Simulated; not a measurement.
Consider the redistribution: `B[SiH2][SiH](C)F` + `N[SiH]([SiH3])Cl` → `B[SiH]([SiH3])Cl` + `C[SiH](F)[SiH2]N`.

Isolated molecules relaxed with PBE0-D4/def2-TZVP; ΔE leaves out vibrations. CBS: MP2 limit from def2 TZ/QZ plus the TZ coupled-cluster correction, frozen cores. DFT in def2-TZVPP. Each species was taken in one conformer, which may not be the lowest.

**Question.** Is it downhill or uphill in electronic energy at CCSD(T)/CBS, and by how much? (Best estimate.)

**Answer.** The program gave: Uphill: ΔE = +0.29 eV.

**Question.** What do these levels give: revPBE-D4, BLYP-D4, r2SCANh-D4, r2SCAN0-D4, CAM-B3LYP-D4, ωB97X-V, BLYP, CCSD(T)/def2-SVP, HF/def2-TZVPP, MP2/def2-TZVPP, CCSD/def2-TZVPP, CCSD/CBS(def2)? (Best estimate.)

**Answer.** Computed: revPBE-D4 0.31, BLYP-D4 0.30, r2SCANh-D4 0.32, r2SCAN0-D4 0.31, CAM-B3LYP-D4 0.29, ωB97X-V 0.28, BLYP 0.30, CCSD(T)/def2-SVP 0.32, HF/def2-TZVPP 0.24, MP2/def2-TZVPP 0.29, CCSD/def2-TZVPP 0.28, CCSD/CBS(def2) 0.28 eV.

Largest T1 diagnostic among the species: 0.013.

At CCSD(T), def2-SVP lies +0.03 eV from the extrapolated value and def2-TZVPP +0.00 eV. In def2-TZVPP, CCSD(T) changes the Hartree–Fock value by +0.05 eV (the triples alone add +0.01 eV) and MP2 changes it by +0.05 eV. Leaving LDA and LC-ωPBE aside and taking each functional with its dispersion term where it has one, the values, not all of them listed here, spread over 0.05 eV, from BHLYP-D4 to r2SCAN-D4. LDA lies +0.04 eV from PBE without D4.

Wall times of runs on species here (10 to 13 atoms): revPBE-D4/def2-TZVPP single point (4 runs), 2.2 to 3.4 s each; BHLYP-D4/def2-TZVPP single point (4 runs), 3.2 to 6 s each; r2SCAN0-D4/def2-TZVPP single point (4 runs), 4.7 to 9.5 s each; CCSD(T)/def2-TZVPP single point (4 runs), 2.7 to 7.1 min each. They ran on 2 to 4 threads of various AMD EPYC and Arm Neoverse processors (where recorded). Some hosts were shared with other jobs. The program was a development build.
